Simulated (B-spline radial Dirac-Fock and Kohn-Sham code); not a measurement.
# The N5-O23O23 Auger spectrum of Ra⁺

System: Ra⁺ in the configuration [Rn] 7p1 (not the ground configuration).

These are calculated numbers from a radial atomic solver; the model is Dirac-Fock (average of configuration) total-energy differences with a finite nucleus, the Breit interaction including its frequency dependence, and self-energy and vacuum-polarisation corrections. The two-hole levels come from diagonalising the Coulomb interaction among the jj configurations; intensities are independent-particle Coulomb rates. Kinetic energies are from the vacuum level. No correlation. Open outer shells are spectators and are not coupled to the holes.

| kinetic energy (eV) | J | leading jj holes (weight) | leading LS term (weight) | intensity (%) |
| --- | --- | --- | --- | --- |
| 172.9 | 0 | O2O2 (1.00) | ³P0 (0.61) | 4.8 |
| 213.5 | 2 | O2O3 (1.00) | ¹D2 (0.71) | 73.2 |
| 216.1 | 1 | O2O3 (1.00) | ³P1 (1.00) | 1.3 |
| 249.7 | 0 | O3O3 (1.00) | ¹S0 (0.61) | 0.4 |
| 254.6 | 2 | O3O3 (1.00) | ³P2 (0.71) | 20.2 |

The strongest line, by its leading LS label ¹D2, lies at 213.5 eV. The mean weight of the leading component is 1.00 in jj and 0.73 in LS coupling, so jj labels describe these levels better.
